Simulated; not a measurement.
Consider the hydrogenolysis of the Si–Cl bond: `CO[SiH](Cl)[GeH3]` + H₂ → `CO[SiH2][GeH3]` + HCl.

Isolated molecules relaxed with PBE0-D4/def2-TZVP; ΔE leaves out vibrations. CCSD(T)/CBS adds triple-zeta CCSD(T) − MP2 to the extrapolated MP2 energy (def2 sets, frozen cores). This one scheme is used for every species. DFT in def2-TZVPP. For Ge outer-core shells are correlated without core-valence functions, which leaves a few kJ/mol of doubt a bond. Scalar relativity is left out up to krypton. Each species was taken in one conformer, which may not be the lowest.

(1) Is it downhill or uphill in electronic energy at CCSD(T)/CBS, and by how much? (An estimate is asked.)

(2) What do these levels give: BLYP-D4, BHLYP-D4, B2PLYP, BHLYP, LC-ωPBE, CCSD/def2-TZVPP? (Best estimate.)

Largest T1 diagnostic among the species: 0.012.

## Answers

(1) The calculation gave: Uphill: ΔE = +84.6 kJ/mol.

(2) The calculation gave: BLYP-D4 85.3, BHLYP-D4 83.2, B2PLYP 80.4, BHLYP 75.0, LC-ωPBE 77.1, CCSD/def2-TZVPP 74.8 kJ/mol.

In def2-TZVPP, CCSD(T) changes the Hartree–Fock value by +9.0 kJ/mol (the triples alone add +3.8 kJ/mol) and MP2 changes it by +19.4 kJ/mol. At CCSD(T), def2-SVP lies −19.2 kJ/mol from the extrapolated value and def2-TZVPP −6.0 kJ/mol. Leaving LDA and LC-ωPBE aside and taking each functional with its dispersion term where it has one, the values, not all of them listed here, spread over 9.2 kJ/mol, from CAM-B3LYP-D4 to r2SCAN-D4.

Wall times of runs on species here (2 to 12 atoms): CCSD(T)/def2-SVP single point (4 runs), 0.1 to 8.5 s each on 2 to 4 threads, plus one NVIDIA H100 GPU for one of the runs; PBE0-D4/def2-TZVP relaxation (4 runs), 0.15 to 44 s each on 2 to 4 threads, plus one NVIDIA H100 GPU for one of the runs. The processor was Arm Neoverse V1 (where recorded). Some hosts and some GPUs were shared, so the times are rough. The program was a development build.
